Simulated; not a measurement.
Input (CAM-B3LYP/def2-TZVPD):

Input:
```yaml
crystal:
  periodic: [false, false, false]
  atoms:
    - {symbol: Ga, position_ang: [-0.00000000, -0.00000000, -0.40082716]}
    - {symbol: F, position_ang: [0.00000000, 0.00000000, 1.38062690]}
basis:
  gaussian:
    orbitals: def2-TZVPD
hamiltonian:
  xc: {name: CAM-B3LYP}
magnetization: {spin_polarized: true, initial_magnetization: 2}
output: {forces: true}
```

Output:

```
Functional definition: CAM-B3LYP
integrals: 0.03 GiB planned
607 factors; their error is unknown
integrals: 0.06 GiB planned
153 factors; integrals over basis functions are off by at most 1.2e-4 eV
mean field: 0.41 GiB planned
mean field evaluation 1: about -55093.5615 eV, gradient 2.8e1 eV
mean field evaluation 2: about -55087.3903 eV, gradient 5.5e1 eV
mean field evaluation 4: about -55096.0738 eV, gradient 2.3e0 eV
mean field evaluation 8: about -55096.0915 eV, gradient 3.2e-2 eV
mean field evaluation 16: about -55096.2221 eV, gradient 7.5e-5 eV
mean field -55096.22205806 eV, -2024.7488150731 hartree, gradient 7.5e-5 eV, S^2 2.002906; 0 other end points of the search recorded, 0 dependent functions left out
the calculation of the forces begins
reference -55096.22214931 eV, -2024.7488184263 hartree; 21, 19 occupied and 73, 75 virtual orbitals, 607 factors
Total energy: -55096.22214931 eV, -2024.7488184263 hartree
Atom 0 at    -0.000000    -0.000000    -0.400827 Å, force    -0.000000     0.000000     0.376312 eV/Å
Atom 1 at     0.000000     0.000000     1.380627 Å, force     0.000000    -0.000000    -0.376312 eV/Å
Dipole moment:    -0.000000     0.000000    -0.480209 e Å
```

This is an excited triplet: at this geometry the singlet lies 3.72 eV lower at CCSD(T)/CBS(aug-cc-pVTZ,aug-cc-pVQZ).
